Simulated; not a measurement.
A nudged elastic band was laid between two geometries of C$_{2}$H$_{10}$FNSi$_{2}$ (16 atoms, charge 0, multiplicity 1).

All numbers below come from RKS B3LYP-D4/def2-SVP.

```
movable images  : 9
climbing image  : yes
spring          : 5.0 eV/Å²
optimiser       : quadratic models (default)
start path      : IDPP
force threshold : 0.05 eV/Å
iteration limit : 27
end points      : relaxed
```

First end point:

```xyz
16
Properties=species:S:1:pos:R:3
C -0.204 -1.497 0.111
C 0.562 -0.182 0.113
F 1.364 -0.196 1.302
Si 1.844 -0.039 -1.312
N -0.307 0.945 0.119
Si -1.857 1.090 0.935
H -0.839 -1.585 -0.782
H 0.494 -2.346 0.140
H -0.840 -1.569 1.010
H 2.459 1.318 -1.229
H 2.896 -1.084 -1.171
H 1.165 -0.193 -2.632
H 0.182 1.827 -0.013
H -1.831 0.720 2.382
H -2.224 2.527 0.798
H -2.887 0.242 0.271
```

Last end point:

```xyz
16
Properties=species:S:1:pos:R:3
C -0.415 -1.403 -0.395
C 0.515 -0.292 0.069
F 1.188 -0.802 1.230
Si 1.941 0.082 -1.165
N -0.192 0.898 0.395
Si -1.771 1.020 1.159
H -0.962 -1.107 -1.302
H 0.157 -2.318 -0.604
H -1.144 -1.647 0.396
H 2.722 1.227 -0.614
H 2.823 -1.109 -1.313
H 1.386 0.458 -2.497
H 0.420 1.692 0.571
H -1.925 2.465 1.483
H -2.850 0.599 0.221
H -1.915 0.214 2.409
```

Task: What changes between the two ends?

Result: No bond is made or broken. The dihedral H13–N5–Si6–H16 goes from 137 to -101°. The two ends are copies of one structure, up to a mirror image or an exchange of like atoms.

Task: What energy profile does the band end with?

Result: The run converged. The highest image is number 5 of 0 to 10, 6.9 kJ/mol above the ends, which have the same energy within 2 meV. A vibrational analysis at the climbing image gives one clearly imaginary mode, 120i cm⁻¹: a first-order saddle point.

```tsv
image	path coordinate (Å)	energy (kJ/mol)	dihedral H13–N5–Si6–H16 (°)
0	0.00	0.0	137
1	0.57	0.8	147
2	1.14	2.5	159
3	1.72	4.3	171
4	2.29	6.1	-174
5	2.87	6.9	-158
6	3.30	6.4	-147
7	3.72	4.7	-135
8	4.14	2.5	-123
9	4.56	0.7	-112
10	4.98	0.0	-101
```

Task: What is the geometry of the highest image?

Result: 
```xyz
16
Properties=species:S:1:pos:R:3
C -0.356 -1.471 -0.432
C 0.461 -0.281 0.051
F 1.048 -0.689 1.299
Si 1.980 0.079 -1.073
N -0.313 0.900 0.232
Si -1.804 1.072 1.157
H -0.837 -1.244 -1.396
H 0.288 -2.354 -0.554
H -1.136 -1.728 0.301
H 2.650 1.306 -0.550
H 2.920 -1.073 -1.039
H 1.541 0.318 -2.479
H 0.262 1.740 0.258
H -1.562 1.873 2.394
H -2.831 1.795 0.351
H -2.333 -0.266 1.523
```

Task: What are the harmonic wavenumbers there?

Result: 120i, 57, 152, 167, 201, 234, 264, 352, 399, 427, 523, 595, 638, 653, 714, 753, 799, 850, 925, 937, 946, 956, 965, 983, 1001, 1078, 1159, 1253, 1390, 1434, 1460, 1470, 2206, 2215, 2219, 2226, 2245, 2259, 3045, 3131, 3139, 3542 cm⁻¹.

The band took 12 iterations and of the order of 12 core-minutes.

The run took 6.1 min on 2 threads of Intel(R) Xeon(R) 6975P-C (Granite Rapids), on a shared host, peak memory 0.47 GiB.
